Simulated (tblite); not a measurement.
C7H6BrN3.
Numbering: `[CH3:1][c:2]1[n:3][n:4][n:5]2[cH:6][c:7]([Br:8])[cH:9][cH:10][c:11]12` (hydrogens: H12, H13, H14 on C1; H15 on C6; H16 on C9; H17 on C10)

Computed with GFN2-xTB (tblite), gas phase: L-BFGS steps from a force-field or distance-geometry start until the largest atomic force falls under 0.01 eV/Å.

Step 6: E = -840.2836 eV
```
atom  x, y, z in Å  |  force x, y, z in eV/Å
C1     -2.7506   -0.1022   -0.5458   -0.016   0.022   0.002
C2     -1.5161    0.5664   -0.0611   -0.039   0.039  -0.021
N3     -1.4480    1.8558    0.2802   -0.098   0.011   0.015
N4     -0.2595    2.1719    0.6705   -0.002   0.006  -0.038
N5      0.5032    1.0934    0.5917    0.053  -0.001   0.037
C6      1.8180    0.9860    0.9038    0.018  -0.053  -0.010
C7      2.4138   -0.2281    0.7497    0.012  -0.061  -0.007
Br8     4.2514   -0.4499    1.1649    0.032   0.085   0.031
C9      1.6989   -1.3558    0.2822    0.018  -0.021  -0.002
C10     0.3794   -1.2261   -0.0262    0.032  -0.072   0.000
C11    -0.2423    0.0171    0.1279   -0.001   0.034   0.000
H12    -2.6015   -0.5041   -1.5483    0.025   0.025   0.018
H13    -3.5703    0.6111   -0.5700    0.063   0.012   0.022
H14    -3.0186   -0.9294    0.1120    0.016   0.027   0.004
H15     2.3242    1.8682    1.2585   -0.042   0.044  -0.003
H16     2.2045   -2.3012    0.1770    0.041   0.005   0.005
H17    -0.1934   -2.0610   -0.3837   -0.111  -0.100  -0.054
```

Step 7: E = -840.2852 eV
```
atom  x, y, z in Å  |  force x, y, z in eV/Å
C1     -2.7498   -0.1012   -0.5450   -0.009   0.011  -0.003
C2     -1.5158    0.5676   -0.0609   -0.029  -0.005  -0.021
N3     -1.4478    1.8562    0.2812   -0.056   0.008   0.011
N4     -0.2580    2.1709    0.6697    0.006   0.012  -0.019
N5      0.5041    1.0914    0.5915   -0.009   0.018   0.014
C6      1.8180    0.9840    0.9033    0.014  -0.035  -0.003
C7      2.4139   -0.2304    0.7500   -0.047   0.002  -0.013
Br8     4.2467   -0.4437    1.1652    0.122   0.056   0.049
C9      1.6990   -1.3573    0.2821    0.019  -0.053  -0.010
C10     0.3797   -1.2287   -0.0268   -0.037  -0.042  -0.010
C11    -0.2423    0.0161    0.1273    0.018   0.005   0.004
H12    -2.6004   -0.5030   -1.5472    0.025   0.023   0.007
H13    -3.5676    0.6129   -0.5693    0.035   0.021   0.022
H14    -3.0174   -0.9289    0.1121    0.011   0.027   0.010
H15     2.3203    1.8688    1.2575   -0.024   0.030  -0.002
H16     2.2085   -2.3009    0.1775    0.023  -0.004   0.001
H17    -0.1981   -2.0618   -0.3849   -0.062  -0.073  -0.036
```

Q: Estimate the geometry and energy of step 8. (The exact step hangs on the optimiser's Hessian estimate; all steps are aligned on step 7, rigid shifts and turns removed.)

A: E = -840.2862 eV, largest force 0.152 eV/Å
```
atom  x, y, z in Å  |  force x, y, z in eV/Å
C1     -2.7493   -0.1004   -0.5445   -0.001   0.001  -0.005
C2     -1.5160    0.5684   -0.0611    0.015  -0.019   0.000
N3     -1.4485    1.8566    0.2822   -0.014  -0.015  -0.003
N4     -0.2574    2.1706    0.6688    0.004   0.010   0.000
N5      0.5041    1.0905    0.5916   -0.006   0.013   0.000
C6      1.8185    0.9823    0.9030   -0.039   0.014  -0.003
C7      2.4136   -0.2320    0.7501   -0.045   0.011  -0.014
Br8     4.2460   -0.4388    1.1663    0.138   0.039   0.049
C9      1.6995   -1.3592    0.2819   -0.044  -0.036  -0.021
C10     0.3789   -1.2311   -0.0275   -0.017  -0.031  -0.005
C11    -0.2418    0.0154    0.1269   -0.014  -0.003  -0.001
H12    -2.5993   -0.5019   -1.5464    0.021   0.018  -0.004
H13    -3.5654    0.6145   -0.5685    0.007   0.031   0.018
H14    -3.0165   -0.9280    0.1123    0.004   0.022   0.015
H15     2.3173    1.8696    1.2567   -0.010   0.010  -0.003
H16     2.2115   -2.3008    0.1778    0.020  -0.028  -0.004
H17    -0.2022   -2.0636   -0.3863   -0.020  -0.035  -0.017
```

The energy changes by -0.0011 eV. The first-order estimate −F·Δx gives -0.0015 eV and the mean of the old and new forces, exact on a quadratic surface, -0.0010 eV. The step makes an angle of 52° with the force vector and moves no atom by more than 0.005 Å.
